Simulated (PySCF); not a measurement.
A geometry optimisation, step by step.

Species: C2H9NSi2.
Atom-mapped SMILES: `[CH2:1]1[CH2:2][SiH2:3][NH:4][SiH2:5]1` (hydrogens: H6, H7 on C1; H8, H9 on C2; H10, H11 on Si3; H12 on N4; H13, H14 on Si5)

Method: PBE0-D3(BJ)/def2-SVP geometry optimisation, gas phase in PySCF; density fitting, grid level 1; the optimiser is geomeTRIC in internal coordinates, started from a GFN2-xTB structure with every atom displaced at random (about 0.01 Å). 8 of its 9 geometries are shown. The frame can shift and turn from step to step; on so coarse a grid that alone can change the energy by a few meV, and forces under 0.02 eV/Å are noise.

Step 0: E = -19448.9026 eV, largest atomic force 2.277 eV/Å
```
atom  x, y, z in Å  |  force x, y, z in eV/Å
C1      0.349   -1.111   -0.734   -1.092   1.834  -0.221
C2     -0.919   -0.991    0.154    0.786   0.569   0.040
Si3    -1.271    0.841    0.537    2.195  -0.574   0.193
N4      0.426    1.378    0.402   -1.608  -0.126   0.179
Si5     1.560    0.266   -0.253   -0.757  -0.248   0.200
H6      0.752   -2.083   -0.693    0.731  -1.683   0.063
H7      0.040   -0.930   -1.776    0.180  -0.007  -0.147
H8     -0.707   -1.511    1.086   -0.120  -0.117   0.594
H9     -1.764   -1.482   -0.292   -0.757  -0.535  -0.433
H10    -1.758    1.074    1.912   -0.335   0.062   0.246
H11    -2.124    1.496   -0.436   -0.683   0.370  -0.522
H12     0.665    2.306    0.686    0.288   0.661   0.168
H13     2.237    0.879   -1.393    0.575   0.052  -0.536
H14     2.506   -0.148    0.793    0.598  -0.261   0.176
```

Step 1: E = -19449.0792 eV, largest atomic force 0.787 eV/Å
```
atom  x, y, z in Å  |  force x, y, z in eV/Å
C1      0.294   -1.068   -0.777    0.218  -0.498   0.064
C2     -0.882   -1.032    0.216   -0.097  -0.117   0.095
Si3    -1.209    0.768    0.699   -0.480   0.313  -0.540
N4      0.328    1.489    0.277    0.158  -0.279   0.381
Si5     1.486    0.337   -0.341    0.238  -0.085  -0.193
H6      0.769   -2.078   -0.780   -0.054   0.446  -0.039
H7     -0.061   -0.899   -1.806   -0.050   0.070  -0.049
H8     -0.619   -1.577    1.141    0.025   0.026  -0.050
H9     -1.776   -1.542   -0.191    0.095   0.149   0.096
H10    -1.662    0.921    2.119    0.172   0.013   0.045
H11    -2.289    1.394   -0.151    0.020  -0.106   0.164
H12     0.585    2.425    0.572   -0.013  -0.031  -0.063
H13     2.248    0.861   -1.523   -0.100   0.029  -0.005
H14     2.551   -0.112    0.623   -0.132   0.067   0.094
```

Step 2: E = -19449.1152 eV, largest atomic force 0.268 eV/Å
```
atom  x, y, z in Å  |  force x, y, z in eV/Å
C1      0.297   -1.073   -0.780   -0.051  -0.156   0.025
C2     -0.883   -1.029    0.219    0.066  -0.052  -0.004
Si3    -1.228    0.775    0.678   -0.064   0.075  -0.249
N4      0.333    1.456    0.290    0.060   0.027   0.256
Si5     1.496    0.325   -0.348    0.013  -0.029  -0.063
H6      0.785   -2.064   -0.792   -0.028   0.068  -0.005
H7     -0.065   -0.896   -1.808   -0.001   0.037   0.004
H8     -0.613   -1.565    1.146    0.011   0.030   0.001
H9     -1.779   -1.536   -0.175    0.016  -0.004  -0.012
H10    -1.643    0.948    2.107    0.064  -0.001   0.029
H11    -2.317    1.392   -0.153   -0.002  -0.040   0.040
H12     0.595    2.390    0.585   -0.003   0.033  -0.041
H13     2.240    0.871   -1.527   -0.038  -0.006  -0.018
H14     2.545   -0.108    0.636   -0.043   0.017   0.036
```

Step 3: E = -19449.1221 eV, largest atomic force 0.096 eV/Å
```
atom  x, y, z in Å  |  force x, y, z in eV/Å
C1      0.293   -1.078   -0.782   -0.033   0.049  -0.022
C2     -0.880   -1.030    0.219    0.002   0.008  -0.003
Si3    -1.228    0.780    0.661    0.021   0.007   0.007
N4      0.342    1.456    0.307    0.002  -0.010   0.095
Si5     1.491    0.320   -0.347    0.018   0.023  -0.029
H6      0.783   -2.063   -0.798    0.018  -0.062  -0.007
H7     -0.072   -0.895   -1.808    0.012   0.018   0.010
H8     -0.605   -1.555    1.149    0.002   0.027   0.020
H9     -1.775   -1.541   -0.171   -0.019  -0.032  -0.005
H10    -1.624    0.956    2.095   -0.010  -0.003   0.007
H11    -2.325    1.386   -0.161   -0.010  -0.001  -0.024
H12     0.606    2.391    0.599   -0.011  -0.003  -0.037
H13     2.225    0.870   -1.531    0.003  -0.016  -0.017
H14     2.532   -0.110    0.645    0.004  -0.004   0.004
```

Step 5: E = -19449.1256 eV, largest atomic force 0.044 eV/Å
```
atom  x, y, z in Å  |  force x, y, z in eV/Å
C1      0.287   -1.077   -0.779    0.024  -0.010   0.021
C2     -0.880   -1.029    0.228   -0.033   0.003  -0.029
Si3    -1.227    0.784    0.658   -0.004  -0.020   0.023
N4      0.356    1.446    0.337    0.020  -0.020  -0.004
Si5     1.495    0.316   -0.350   -0.025  -0.012   0.017
H6      0.772   -2.067   -0.809   -0.022   0.023  -0.004
H7     -0.084   -0.878   -1.799   -0.002  -0.005  -0.010
H8     -0.601   -1.537    1.168    0.023  -0.006  -0.007
H9     -1.773   -1.550   -0.154    0.012   0.004   0.030
H10    -1.646    0.966    2.086   -0.018   0.004  -0.016
H11    -2.309    1.385   -0.191    0.018   0.012  -0.005
H12     0.616    2.388    0.607   -0.002   0.014  -0.011
H13     2.208    0.860   -1.550    0.001   0.009   0.009
H14     2.549   -0.120    0.626    0.008   0.005  -0.014
```

Step 6: E = -19449.1269 eV, largest atomic force 0.044 eV/Å
```
atom  x, y, z in Å  |  force x, y, z in eV/Å
C1      0.282   -1.077   -0.777    0.029  -0.025   0.012
C2     -0.880   -1.029    0.236   -0.024   0.006  -0.015
Si3    -1.225    0.786    0.656   -0.012  -0.015   0.012
N4      0.365    1.439    0.355    0.019  -0.016  -0.024
Si5     1.496    0.312   -0.351   -0.028  -0.015   0.021
H6      0.762   -2.069   -0.816   -0.023   0.037   0.001
H7     -0.093   -0.870   -1.794   -0.004  -0.010  -0.011
H8     -0.593   -1.528    1.178    0.021  -0.012  -0.013
H9     -1.773   -1.557   -0.138    0.011   0.010   0.028
H10    -1.665    0.974    2.077   -0.014   0.004  -0.013
H11    -2.291    1.389   -0.212    0.017   0.008   0.003
H12     0.623    2.385    0.609    0.000   0.010  -0.001
H13     2.195    0.859   -1.558    0.002   0.015   0.012
H14     2.562   -0.126    0.611    0.005   0.002  -0.013
```

Step 7: E = -19449.1278 eV, largest atomic force 0.024 eV/Å
```
atom  x, y, z in Å  |  force x, y, z in eV/Å
C1      0.277   -1.077   -0.775    0.012  -0.017  -0.008
C2     -0.879   -1.029    0.244   -0.006   0.008   0.002
Si3    -1.224    0.787    0.655   -0.007  -0.005   0.003
N4      0.372    1.432    0.370    0.007  -0.004  -0.019
Si5     1.496    0.308   -0.352   -0.014  -0.007   0.009
H6      0.752   -2.071   -0.823   -0.008   0.022   0.006
H7     -0.104   -0.865   -1.790   -0.003  -0.009  -0.004
H8     -0.580   -1.521    1.186    0.010  -0.007  -0.008
H9     -1.773   -1.563   -0.117    0.003   0.005   0.013
H10    -1.685    0.984    2.067   -0.006   0.003  -0.005
H11    -2.273    1.392   -0.232    0.007   0.001   0.003
H12     0.628    2.383    0.610    0.002   0.003   0.004
H13     2.183    0.862   -1.562    0.002   0.011   0.008
H14     2.573   -0.134    0.595    0.000  -0.003  -0.004
```

Step 8: E = -19449.1281 eV, largest atomic force under 0.02 eV/Å
```
atom  x, y, z in Å  |  force x, y, z in eV/Å
C1      0.274   -1.077   -0.776   -0.002  -0.003  -0.013
C2     -0.877   -1.029    0.248    0.002   0.005   0.005
Si3    -1.224    0.788    0.654    0.000   0.000   0.001
N4      0.374    1.430    0.373   -0.002   0.004  -0.006
Si5     1.495    0.306   -0.352   -0.002   0.000  -0.001
H6      0.749   -2.071   -0.824    0.002   0.004   0.006
H7     -0.109   -0.866   -1.790   -0.002  -0.005   0.001
H8     -0.573   -1.519    1.189    0.003  -0.001  -0.002
H9     -1.772   -1.566   -0.108   -0.001  -0.001   0.003
H10    -1.692    0.989    2.063   -0.001   0.002  -0.001
H11    -2.267    1.393   -0.239    0.001  -0.002  -0.001
H12     0.630    2.382    0.610    0.002  -0.002   0.004
H13     2.181    0.866   -1.561    0.001   0.004   0.003
H14     2.575   -0.139    0.590   -0.002  -0.004   0.001
```

Q: Summarise the path.

A: The energy falls by 0.2254 eV from step 0 to step 8; nine tenths of that is first reached at step 2. It falls at every step. The largest force goes from 2.277 to under 0.02 eV/Å. Among the bonds Si3–H11 changes most, from 1.450 to 1.501 Å; the atoms move by 0.064 Å rms after alignment.

What follows is the cost of the whole optimisation. On Arm Neoverse V1, one thread, on a shared host, this took 84 s and 0.50 GiB of memory at its peak.
